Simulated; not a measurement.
Results of a calculation; reference values are marked as such.
Species: the bohrium ion Bh2.75+. Configuration: [Rn] 5f14 6d4 7s0.25 (fractional occupations, a model configuration).

Level of theory: Dirac Kohn-Sham, LDA (Slater exchange, Perdew-Wang correlation), spin-unpolarised, spherical densities, finite nucleus; open shells fill j = l - 1/2 first; Fermi nuclear charge, rms radius 5.97 fm (estimated from 0.836 A^(1/3) + 0.57 fm) (a radial shooting solver on a logarithmic mesh with Libxc functionals).

Energy parts (eV):
total: -1136648.85
kinetic: 1545781.45
electron-nucleus: -3074968.96
Hartree: 409402.99
exchange-correlation: -16864.33

Orbitals (lengths in bohr, moments of r in powers of bohr; r(90%) holds 90 % of the orbital's charge):
| orbital | occ. | eigenvalue (eV) | <1/r> | r(90%) | <r^4> |
|---|---|---|---|---|---|
| 1s1/2 | 2 | -169152.6 | 166.0 | 0.0202 | 8.355e-08 |
| 2s1/2 | 2 | -33636.16 | 43.75 | 0.0707 | 0.00001035 |
| 2p1/2 | 2 | -32705.71 | 44.09 | 0.0600 | 5.535e-06 |
| 2p3/2 | 4 | -24324.28 | 27.21 | 0.0767 | 0.00001446 |
| 3s1/2 | 2 | -8905.816 | 15.52 | 0.172 | 0.0003701 |
| 3p1/2 | 2 | -8456.668 | 15.51 | 0.164 | 0.0003019 |
| 3p3/2 | 4 | -6451.834 | 11.02 | 0.195 | 0.0006038 |
| 3d3/2 | 4 | -5743.656 | 10.92 | 0.173 | 0.0003670 |
| 3d5/2 | 6 | -5381.445 | 10.19 | 0.181 | 0.0004403 |
| 4s1/2 | 2 | -2487.356 | 6.635 | 0.357 | 0.007041 |
| 4p1/2 | 2 | -2271.371 | 6.549 | 0.355 | 0.006854 |
| 4p3/2 | 4 | -1710.725 | 5.010 | 0.413 | 0.01253 |
| 4d3/2 | 4 | -1371.558 | 4.844 | 0.411 | 0.01210 |
| 4d5/2 | 6 | -1276.732 | 4.582 | 0.426 | 0.01406 |
| 4f5/2 | 6 | -829.9506 | 4.362 | 0.412 | 0.01205 |
| 4f7/2 | 8 | -802.6069 | 4.264 | 0.419 | 0.01292 |
| 5s1/2 | 2 | -628.9302 | 3.053 | 0.700 | 0.1065 |
| 5p1/2 | 2 | -535.0595 | 2.948 | 0.721 | 0.1186 |
| 5p3/2 | 4 | -380.0338 | 2.348 | 0.840 | 0.2193 |
| 5d3/2 | 4 | -242.8482 | 2.137 | 0.918 | 0.3091 |
| 5d5/2 | 6 | -220.4052 | 2.028 | 0.957 | 0.3658 |
| 6s1/2 | 2 | -122.2059 | 1.307 | 1.49 | 2.190 |
| 6p1/2 | 2 | -91.1500 | 1.190 | 1.64 | 3.143 |
| 5f5/2 | 6 | -63.2351 | 1.597 | 1.26 | 1.140 |
| 6p3/2 | 4 | -63.2063 | 0.9345 | 2.00 | 6.962 |
| 5f7/2 | 8 | -59.1354 | 1.552 | 1.30 | 1.284 |
| 6d3/2 | 4 | -29.4983 | 0.6805 | 2.79 | 25.71 |
| 7s1/2 | 0.25 | -28.9948 | 0.5087 | 3.55 | 69.21 |
| 6d5/2 | 0 | -27.4239 | 0.6393 | 2.95 | 32.00 |

The highest occupied level is 7s1/2 at -28.995 eV. The density falls to 0.001 e/bohr^3 at r = 3.71 bohr.

The run behind this took 0.28 s of wall time on one thread (processor not recorded).
